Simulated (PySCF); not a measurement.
Species: C4H2F3O3 (charge -1).
Geometry (GFN2-xTB, Å), atoms numbered from 1 in this order:
```
atom  x, y, z in Å
O1     2.127   -0.515    1.196
C2     2.053    0.572    0.656
O3     2.626    1.625    0.770
O4     0.995    0.638   -0.452
C5     0.330   -0.538   -0.682
C6    -1.139   -0.476   -0.388
F7    -1.846   -1.537   -0.865
C8    -1.831    0.453    0.256
F9    -1.368    1.564    0.798
F10   -3.163    0.388    0.450
H11    0.779   -1.321   -0.032
H12    0.437   -0.855   -1.734
```

The geometry is computed with GFN2-xTB (gas phase).

Take the most abundant isotopes and a rigid rotor. The values belong to one conformer with, in the numbering `[O:1]=[C:2]([O-:3])[O:4][CH2:5][C:6]([F:7])=[C:8]([F:9])[F:10]`, O1–C2–O4–C5 -2°, C2–O4–C5–C6 116°, O4–C5–C6–F7 167°.

Question: Give the principal moments of inertia and the rotational constants in cm⁻¹.

Answer: Ia = 211.47, Ib = 648.44, Ic = 783.35 u·Å²; 505379 MHz·u·Å²/I gives 2390, 779.4 and 645.1 MHz, that is A = 0.07971, B = 0.02600, C = 0.02152 cm⁻¹.

Question: What kind of rotor is it?

Answer: An asymmetric top; Ray's κ = -0.846.

Question: What does the inertial defect say?

Answer: Not planar: Δ = Ic − Ia − Ib = -76.56 u·Å². For a rigid frame Δ = −2 Σ m c², so Σ m c² = 38.28 u·Å² lies off the ab plane: 1.73 from hydrogen and 36.55 from heavier atoms. The atom farthest from that plane is 1.22 Å away.

Question: Estimate the classical rotational partition function at 200 K, 298.15 K and 500 K.

Answer: Point group C1, symmetry number σ = 1; q = (√π/σ)·√((kT/h)³/(ABC)), k/h = 20836.6 MHz/K: 435000 at 200 K, 792000 at 298.15 K, 1720000 at 500 K.

No frequency check. No vibrational averaging or centrifugal distortion is included, and the geometry carries the error of its method.

Run time: the TDDFT CAM-B3LYP/def2-SVPD run behind this (12 atoms in its input) took 69 s of wall time on one thread (processor not recorded).
